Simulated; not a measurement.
`C=N[BH][AlH][NH2]`, 11 atoms. Total charge 0; spin multiplicity 1. All runs use 4 threads of a server CPU on a shared host. Correlated methods freeze the cores.

**Question.** Give the basis size and wall time and peak host memory of each of these runs. RKS ωB97M-V/def2-SVP energy; RHF-CCSD(T)/def2-TZVPP energy; RKS PBE0-D4/def2-TZVP frequencies; RKS BLYP-D4/def2-TZVPP energy; RKS ωB97M-V/def2-QZVPP energy; RKS PBE0-D4/def2-SVP energy; RHF-MP2/def2-QZVPP energy; direct RPA on PBE orbitals/def2-TZVPP energy; RKS ωB97M-V/def2-TZVPP energy and forces; RKS PBE0-D4/def2-QZVPP energy; RKS PBE-D4/def2-TZVPP energy and forces; RKS PBE0-D4/def2-TZVP relaxation (23 steps). (Estimate.)

**Answer.** Computed: Other jobs shared the machine, so times are rough.

```tsv
level	job	functions	wall time	peak host memory (GiB)
RKS PBE0-D4/def2-SVP	energy	104	0.85 s	0.22
RKS BLYP-D4/def2-TZVPP	energy	250	1.8 s	0.3
RKS PBE-D4/def2-TZVPP	energy and forces	250	2 s	0.3
RKS ωB97M-V/def2-SVP	energy	104	3.3 s	0.31
RKS PBE0-D4/def2-QZVPP	energy	478	6 s	1.5
direct RPA on PBE orbitals/def2-TZVPP	energy	250	6 s	0.62
RKS ωB97M-V/def2-TZVPP	energy and forces	250	8.5 s	0.83
RKS ωB97M-V/def2-QZVPP	energy	478	14 s	1.9
RHF-MP2/def2-QZVPP	energy	478	17 s	2.7
RKS PBE0-D4/def2-TZVP	relaxation (23 steps)	197	57 s	0.47
RHF-CCSD(T)/def2-TZVPP	energy	250	89 s	5.3
RKS PBE0-D4/def2-TZVP	frequencies	197	120 s	0.46
```
